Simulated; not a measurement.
CH2O, SMILES `[CH]O` (charge 0, multiplicity 3).

Z-matrix (Å, degrees):
```
C
O 1 1.3255
H 2 0.9670 1 111.69
H 1 1.0914 2 124.28 3 -102.01
```
Charge 0, spin multiplicity 3.

### Question
Give the CASSCF energy, the corrected energy and the weight of the reference for frozen-core fic-MRCISD+Q@CASSCF(2e,2o)/cc-pVTZ // PBE0-D3(BJ)/def2-TZVP run with an electronic-structure code.

### Answer

```yaml
CASSCF energy: -113.8209 Ha
corrected_energy: -114.2012 Ha
weight_of_the_reference: 0.917
```
